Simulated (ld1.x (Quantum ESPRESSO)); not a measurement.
PBEsol RRKJ dataset for zinc (Zn), fully relativistic all-electron reference.

* Element: zinc
* Generator: ld1.x (Quantum ESPRESSO) 7.5
* Type: norm-conserving RRKJ (Kleinman–Bylander form)
* Functional: PBEsol
* Relativity: fully relativistic
* Frozen core: [Ne]
* Valence charge: 20
* Reference configuration: 3s2 3p6 3d10 4s2 4p0
* Partial waves: 3p (bound): rc 0.75 bohr; 3d (bound): rc 0.90 bohr; 3s (bound): rc 0.90 bohr
* Local potential: the s channel
* Core correction: Bessel-smoothed model core, default radius (core density twice the valence density)
* rho0: 0.001

Open shells are filled in proportion to 2j + 1 (rel_dist='average').

Occupied shells without a wave of their own: 4s. They enter only through the test configuration that unscreens the potential, and ld1.x also counts them in the model core charge.

All-electron outer shells of the reference configuration (PBEsol, scalar-relativistic, ld1.x):

```csv
shell,level (eV),outermost node (bohr),outermost maximum (bohr)
2s,-1157.28,0.07,0.19
2p,-1003.46,–,0.15
3s,-128.92,0.28,0.59
3p,-83.26,0.25,0.59
3d,-10.17,–,0.56
4s,-6.00,0.85,2.09
4p,-1.07,0.92,3.04
```

Results:

```
Largest excitation error : -2807 meV (all-electron minus pseudo) for 3s2 3p6 3d9 4s0 4p0, out of 7 test configurations
```

A Bessel basis up to 400 Ry misses an occupied level by 0.05 Ry, so cutoffs and ghosts were not judged. The potential misses its own reference levels by up to 0.3 eV. ld1.x takes every shell without a wave as core, so the model core holds the 4s electrons as well and exchange and correlation see them twice. This cancels in the reference configuration, but the file is broken for other ones, and its errors say nothing about a proper core correction.

Generation and tests took about 1.4 s on one core of a shared server CPU.
